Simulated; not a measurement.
Values are calculated unless marked as measured or tabulated.
Kinetic energies: the exact non-interacting value of the Kohn-Sham orbitals and orbital-free approximations, in hartree. Species: Rg [Rn] 5f14 6d10 7s1; Rb+ [Kr]; Cn [Rn] 5f14 6d10 7s2; Mt4+ [Rn] 5f14 6d5; Rn [Rn]. Level of theory: non-relativistic Kohn-Sham, PBE, spin-polarised, spherical densities, point nucleus (a radial shooting solver on a logarithmic mesh with Libxc functionals). Every spin shell is full or empty, so the densities are truly spherical. Functionals are evaluated on that one density, not self-consistently.

functional	Rg	Rb+	Cn	Mt4+	Rn
exact	40074.9	2937.97	40936.4	38379.8	21865.8
Thomas-Fermi	38415	2767.2	39245	36781	20883
TF + vW/5	40955	3037.1	41832	39229	22394
LC94	40092	2939.5	40953	38397	21874
APBEK	40097	2941.7	40958	38401	21879
revAPBEK	40143	2947.9	41005	38446	21908
Perdew 92	39829	2917.5	40685	38144	21724
PG1	44459	3438.2	45399	42611	24505
DePristo-Kress	39996	2936.1	40855	38305	21825

Run times: 5 timed runs behind this took 0.27 to 0.56 s of wall time each (median 0.52 s), on one thread (processor not recorded).
